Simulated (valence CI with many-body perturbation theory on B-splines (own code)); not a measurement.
E1 transitions of Lr⁸⁷⁺

Method: configuration interaction combined with many-body perturbation theory (CI+MBPT): six valence electrons over a frozen Dirac-Fock core [Ne], radial functions for each j: 9 s, 9 p, 8 d, 6 f, 3 g, 1 h, with the one-electron correlation potential Σ1 (screened to all orders), the two-electron term Σ2, the three-electron term Σ3, Breit, model QED; selected single and double excitations, second order for the rest, scaled by the run's own slope (own B-spline code, finite nucleus).

No measured spectrum was set against this ion. As an estimate, large intervals hold to a few tenths of a per cent, small ones and those within an open d or f shell to about a per cent. Among the levels kept, up to 1400 cm⁻¹ of a level comes from second order outside the variational space, and about a tenth of that is noise between levels of different J, which matters for small intervals.

Lines 1 to 50 of 189 in falling wavelength, among levels below 2623.7 eV, chosen from the strongest by gf and those to the six lowest levels. Wavelengths and rates use the calculated energies. Electric multipoles are in the length gauge with retardation, E1 and E2 with the static RPA response of the core. Weak lines are less certain than strong ones. Lines between different terms over intervals too small for the method are left out, as are lines whose strength nearly cancels. The highest levels of a list are the least certain.

Levels are named by their leading jj configuration (3d3/2^4 stands for four electrons in 3d with j = 3/2), which in mixed levels can hold well under half, so a name can repeat and another be missing. Letters in brackets count levels of one name in rising energy.

| λ vac (nm) | Upper | Lower | A (s⁻¹) | log gf | Branch % |
| --- | --- | --- | --- | --- | --- |
| 6.356 | (3s 3p1/2^2 3p3/2^2 3d3/2) J=2 [a] | (3s^2 3p1/2 3p3/2^2 3d3/2) J=1 [d] | 7.31e+08 | -2.65 | 0.0 |
| 5.423 | (3s 3p1/2^2 3p3/2^2 3d3/2) J=2 [a] | (3s^2 3p1/2 3p3/2^2 3d3/2) J=2 [c] | 1.56e+09 | -2.46 | 0.0 |
| 5.271 | (3s 3p1/2^2 3p3/2^2 3d3/2) J=1 [b] | (3s^2 3p1/2 3p3/2^2 3d3/2) J=1 [d] | 2.24e+09 | -2.55 | 0.0 |
| 5.088 | (3s 3p1/2^2 3p3/2^2 3d3/2) J=3 | (3s^2 3p1/2 3p3/2^2 3d3/2) J=2 [c] | 7.40e+09 | -1.70 | 0.1 |
| 4.805 | (3s 3p1/2^2 3p3/2^2 3d3/2) J=1 [b] | (3s^2 3p1/2 3p3/2^2 3d3/2) J=1 [c] | 2.82e+09 | -2.53 | 0.0 |
| 4.755 | (3s 3p1/2^2 3p3/2^2 3d3/2) J=3 | (3s^2 3p1/2 3p3/2^2 3d3/2) J=3 [b] | 2.31e+09 | -2.26 | 0.0 |
| 4.672 | (3s 3p1/2^2 3p3/2^2 3d3/2) J=2 [b] | (3s^2 3p1/2 3p3/2^2 3d3/2) J=1 [d] | 6.65e+09 | -1.96 | 0.0 |
| 4.654 | (3s 3p1/2^2 3p3/2^2 3d3/2) J=4 | (3s^2 3p1/2 3p3/2^2 3d3/2) J=3 [b] | 1.98e+10 | -1.24 | 0.2 |
| 4.612 | (3s 3p1/2^2 3p3/2^2 3d3/2) J=1 [b] | (3s^2 3p1/2 3p3/2^2 3d3/2) J=2 [c] | 2.67e+09 | -2.59 | 0.0 |
| 4.494 | (3s 3p1/2^2 3p3/2^2 3d3/2) J=0 | (3s^2 3p1/2 3p3/2^2 3d3/2) J=1 [c] | 1.00e+10 | -2.52 | 0.1 |
| 4.371 | (3s 3p1/2^2 3p3/2^2 3d3/2) J=3 | (3s^2 3p1/2 3p3/2^2 3d3/2) J=2 [b] | 1.05e+09 | -2.68 | 0.0 |
| 4.320 | (3s^2 3p1/2 3p3/2 3d3/2^2) J=3 [a] | (3s^2 3p1/2 3p3/2^2 3d3/2) J=2 [c] | 1.16e+09 | -2.64 | 0.0 |
| 4.302 | (3s 3p1/2^2 3p3/2^2 3d3/2) J=2 [b] | (3s^2 3p1/2 3p3/2^2 3d3/2) J=1 [c] | 1.86e+10 | -1.59 | 0.1 |
| 4.271 | (3s^2 3p1/2 3p3/2 3d3/2^2) J=2 | (3s^2 3p1/2 3p3/2^2 3d3/2) J=3 [b] | 2.33e+09 | -2.50 | 0.0 |
| 4.166 | (3s 3p1/2^2 3p3/2^2 3d3/2) J=2 [c] | (3s^2 3p1/2 3p3/2^2 3d3/2) J=1 [d] | 1.49e+10 | -1.71 | 0.0 |
| 4.147 | (3s 3p1/2^2 3p3/2^2 3d3/2) J=2 [b] | (3s^2 3p1/2 3p3/2^2 3d3/2) J=2 [c] | 7.95e+09 | -1.99 | 0.0 |
| 4.112 | (3s 3p1/2^2 3p3/2^2 3d3/2) J=2 [a] | (3s^2 3p1/2 3p3/2^2 3d3/2) J=3 [a] | 6.60e+09 | -2.08 | 0.1 |
| 4.078 | (3s^2 3p1/2 3p3/2 3d3/2^2) J=3 [a] | (3s^2 3p1/2 3p3/2^2 3d3/2) J=3 [b] | 7.38e+09 | -1.89 | 0.1 |
| 4.068 | (3s 3p1/2^2 3p3/2^3) J=2 | (3s^2 3p1/2 3p3/2^3) J=2 | 2.67e+10 | -1.48 | 0.2 |
| 4.067 | (3s 3p1/2^2 3p3/2^2 3d3/2) J=1 [a] | (3s^2 3p1/2 3p3/2^2 3d3/2) J=1 [b] | 1.92e+10 | -1.85 | 0.2 |
| 4.026 | (3s 3p1/2^2 3p3/2^2 3d3/2) J=3 | (3s^2 3p1/2 3p3/2^2 3d3/2) J=4 | 4.81e+09 | -2.09 | 0.0 |
| 3.983 | (3s^2 3p1/2 3p3/2 3d3/2^2) J=3 [b] | (3s^2 3p1/2 3p3/2^2 3d3/2) J=2 [c] | 3.01e+09 | -2.30 | 0.0 |
| 3.973 | (3s 3p1/2^2 3p3/2^2 3d3/2) J=2 [a] | (3s^2 3p1/2 3p3/2^2 3d3/2) J=2 [a] | 3.36e+10 | -1.40 | 0.5 |
| 3.958 | (3s^2 3p1/2 3p3/2 3d3/2^2) J=2 | (3s^2 3p1/2 3p3/2^2 3d3/2) J=2 [b] | 6.76e+09 | -2.10 | 0.1 |
| 3.954 | (3s 3p1/2^2 3p3/2^2 3d3/2) J=4 | (3s^2 3p1/2 3p3/2^2 3d3/2) J=4 | 3.37e+10 | -1.15 | 0.3 |
| 3.947 | (3s 3p1/2^2 3p3/2^2 3d3/2) J=1 [c] | (3s^2 3p1/2 3p3/2^2 3d3/2) J=1 [c] | 2.20e+10 | -1.81 | 0.0 |
| 3.934 | (3s 3p1/2^2 3p3/2^2 3d3/2) J=1 [a] | (3s^2 3p1/2 3p3/2^2 3d3/2) J=0 | 1.48e+10 | -1.99 | 0.2 |
| 3.916 | (3s 3p1/2^2 3p3/2^2 3d3/2) J=3 | (3s^2 3p1/2 3p3/2^2 3d3/2) J=3 [a] | 3.69e+10 | -1.23 | 0.4 |
| 3.907 | (3s 3p1/2^2 3p3/2^3) J=2 | (3s^2 3p1/2 3p3/2^3) J=1 | 4.52e+10 | -1.29 | 0.3 |
| 3.904 | (3s 3p1/2^2 3p3/2^2 3d3/2) J=1 [a] | (3s^2 3p1/2 3p3/2^2 3d3/2) J=2 [a] | 1.87e+10 | -1.89 | 0.2 |
| 3.861 | (3s^2 3p1/2 3p3/2^2 3d3/2) J=1 [a] | (3s^2 3p1/2 3p3/2^3) J=2 | 2.06e+10 | -1.86 | 0.4 |
| 3.848 | (3s 3p1/2^2 3p3/2^2 3d3/2) J=4 | (3s^2 3p1/2 3p3/2^2 3d3/2) J=3 [a] | 1.87e+10 | -1.43 | 0.2 |
| 3.823 | (3s 3p1/2^2 3p3/2^2 3d3/2) J=2 [a] | (3s^2 3p1/2 3p3/2^2 3d3/2) J=1 [a] | 4.16e+10 | -1.34 | 0.7 |
| 3.816 | (3s 3p1/2^2 3p3/2^2 3d3/2) J=1 [c] | (3s^2 3p1/2 3p3/2^2 3d3/2) J=2 [c] | 1.30e+10 | -2.07 | 0.0 |
| 3.812 | (3s^2 3p1/2 3p3/2 3d3/2^2) J=1 | (3s^2 3p1/2 3p3/2^2 3d3/2) J=2 [b] | 8.07e+10 | -1.28 | 1.3 |
| 3.792 | (3s^2 3p1/2 3p3/2 3d3/2^2) J=3 [a] | (3s^2 3p1/2 3p3/2^2 3d3/2) J=2 [b] | 4.79e+09 | -2.14 | 0.0 |
| 3.790 | (3s 3p1/2^2 3p3/2^2 3d3/2) J=3 | (3s^2 3p1/2 3p3/2^2 3d3/2) J=2 [a] | 2.89e+10 | -1.36 | 0.3 |
| 3.776 | (3s^2 3p1/2 3p3/2 3d3/2^2) J=3 [b] | (3s^2 3p1/2 3p3/2^2 3d3/2) J=3 [b] | 2.21e+10 | -1.48 | 0.0 |
| 3.776 | (3s^2 3p1/2 3p3/2 3d3/2^2) J=4 | (3s^2 3p1/2 3p3/2^2 3d3/2) J=3 [b] | 1.03e+10 | -1.70 | 0.0 |
| 3.759 | (3s 3p1/2^2 3p3/2^2 3d3/2) J=1 [a] | (3s^2 3p1/2 3p3/2^2 3d3/2) J=1 [a] | 1.46e+10 | -2.03 | 0.2 |
| 3.743 | (3s 3p1/2^2 3p3/2^2 3d3/2) J=2 [c] | (3s^2 3p1/2 3p3/2^2 3d3/2) J=2 [c] | 2.87e+10 | -1.52 | 0.0 |
| 3.718 | (3s^2 3p1/2 3p3/2^2 3d3/2) J=2 [a] | (3s^2 3p1/2 3p3/2^3) J=2 | 1.26e+10 | -1.88 | 8.0 |
| 3.715 | (3s^2 3p1/2 3p3/2^2 3d3/2) J=1 [a] | (3s^2 3p1/2 3p3/2^3) J=1 | 2.00e+10 | -1.91 | 0.3 |
| 3.658 | (3s 3p1/2^2 3p3/2^2 3d3/2) J=2 [b] | (3s^2 3p1/2 3p3/2^2 3d3/2) J=2 [b] | 5.64e+10 | -1.25 | 0.3 |
| 3.652 | (3s 3p1/2^2 3p3/2^2 3d3/2) J=1 [b] | (3s^2 3p1/2 3p3/2^2 3d3/2) J=1 [b] | 2.65e+10 | -1.80 | 0.2 |
| 3.605 | (3s^2 3p1/2 3p3/2 3d3/2^2) J=2 | (3s^2 3p1/2 3p3/2^2 3d3/2) J=1 [b] | 7.03e+09 | -2.16 | 0.1 |
| 3.605 | (3s^2 3p1/2 3p3/2^2 3d3/2) J=3 [a] | (3s^2 3p1/2 3p3/2^3) J=2 | 1.04e+10 | -1.85 | 1.1 |
| 3.586 | (3s^2 3p1/2^2 3d3/2 3d5/2) J=2 | (3s^2 3p1/2^2 3p3/2 3d5/2) J=1 | 1.34e+10 | -1.89 | 0.7 |
| 3.583 | (3s^2 3p1/2 3p3/2^2 3d3/2) J=2 [a] | (3s^2 3p1/2 3p3/2^3) J=1 | 9.35e+09 | -2.05 | 5.9 |
| 3.582 | (3s^2 3p1/2 3p3/2 3d3/2^2) J=2 | (3s^2 3p1/2 3p3/2^2 3d3/2) J=3 [a] | 5.65e+10 | -1.27 | 1.2 |

Task: How does gf follow from A for the line at 3.586 nm?

Result: gf = 1.4992 × (2J+1)_upper × A / σ², with σ = 2788766 cm⁻¹ and 2J+1 = 5: gf = 0.0130.

The calculation behind this needed 8.7 min on one thread of Intel Xeon at 2.3 GHz. The host was shared, so the time is rough.
